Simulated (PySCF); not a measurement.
**Substituent effects on chemical shifts**

Parent skeleton `[N:1]#[C:2][C:3]([SiH3:4])=[CH:5][SiH2:6][F:7]`; one hydrogen on atom 5 is replaced by X. Hydrogens on one atom are averaged.

[PySCF 2.14.0 with density-fitted response routines: PBE0/pcSseg-1 with gauge-including orbitals; GFN2-xTB geometry; fast rotation and ring inversion assumed for equivalent nuclei; relativity neglected; gas phase; single conformer]

Shifts are taken against calculated references (same method and geometry level): NH3 for ¹⁵N (267.73 ppm); TMS for ¹³C (186.93 ppm) and ²⁹Si (349.16 ppm) and ¹H (31.72 ppm); ¹⁹F (170.95 ppm) against CFCl3.

Parent (X = H): N1 333.3, C2 122.7, C3 136.4, Si4 -58.2, C5 178.0, Si6 -8.5, F7 -231.1, H(Si4) 4.37, H(Si6) 5.53 ppm. Effects are Δδ = δ(X) − δ(H), positive for deshielding.

Known members:
| X | N1 | C2 | C3 | Si4 | C5 | Si6 | F7 | H(Si4) | H(Si6) |
| --- | --- | --- | --- | --- | --- | --- | --- | --- | --- |
| CH2CN | +3.0 | +0.3 | -4.0 | -18.2 | +2.7 | -3.7 | +2.5 | +0.14 | +0.02 |
| CHF2 | +13.2 | +0.6 | +4.3 | -8.2 | -2.7 | -1.0 | -1.8 | +0.14 | +0.06 |
| CH2SiH3 | -7.9 | +1.1 | -20.5 | -20.0 | +13.9 | -3.4 | +2.1 | -0.02 | -0.03 |
| CH2F | -3.4 | +0.9 | -14.5 | -8.4 | +2.6 | +0.6 | -3.1 | +0.05 | +0.00 |

Four more derivatives gave (Δδ, ppm):
```
compound     N1    C2     C3    Si4     C5   Si6     F7  H(Si4)  H(Si6)
       1  +26.9  -0.2  +15.8   -7.2  -26.5  -1.2  +13.1   +0.18   -0.03
       2   +5.4  +1.6   -4.0  -14.6   -9.0  -6.1   +7.7   -0.06   -0.14
       3  -12.6  +0.9  -53.7  -19.7   +1.4  -8.5   +8.3   -0.20   -0.03
       4  +11.5  +0.2   -8.1   -8.3   -4.0  +6.4   +5.2   +0.11   +0.14
```

**Question.** Their substituents are CN, N=CH2, propynyl, vinyl. Which is which?

**Answer.** 1: X = CN (N#C/C([SiH3])=C(/C#N)[SiH2]F); 2: X = propynyl (CC#C/C([SiH2]F)=C(\[SiH3])C#N); 3: X = N=CH2 (C=N/C([SiH2]F)=C(\[SiH3])C#N); 4: X = vinyl (C=C/C([SiH2]F)=C(/[SiH3])C#N).

Unscaled 19F shifts against computed CFCl3 carry errors that often reach 10 to 50 ppm. Experimental scales use liquid or dissolved standards, which lie at an offset from isolated NH3 (liquid NH3: subtract about 20 ppm). Unscaled 15N shifts of sp2 nitrogen come out 20 to 40 ppm too high even then.

Cost: 9 timed runs behind this (PBE0/pcSseg-1 NMR shielding; inputs of 13 to 19 atoms) needed 24 to 92 s of wall time each (median 77 s), on one thread of Arm Neoverse N1 or Arm Neoverse V2. The hosts were shared with other jobs, which can slow a run.
